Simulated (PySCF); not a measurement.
Radial density of U⁺ (uranium, charge +1)

CAM-B3LYP, [Rn] 5f3 7s2, one real determinant. Computed with PySCF 2.14 in cc-pVDZ-X2C, with scalar relativity by spin-free X2C-1e.

```tsv
r (bohr)	4πr²ρ (e/bohr)	4πr²(ρα − ρβ)
0.0110	131.1	0.0005
0.0185	116.7	0.0011
0.0311	162.0	0.0016
0.0523	168.5	0.0002
0.0879	150.0	0.0359
0.148	151.2	0.2713
0.249	115.7	0.5368
0.418	75.86	0.0150
0.704	37.55	1.2468
1.18	15.11	2.3790
1.99	5.453	0.8374
3.35	1.043	0.0751
5.63	0.2105	-0.0014
9.48	4.659e-05	0.0000
```

Densities and radii are taken from the X2C orbitals without a picture-change correction, which distorts them close to the nucleus.

⟨L²⟩ = 34.01 against 42 for a pure I term, so this real determinant mixes terms. Spin-orbit coupling, absent here, splits the open shell strongly.
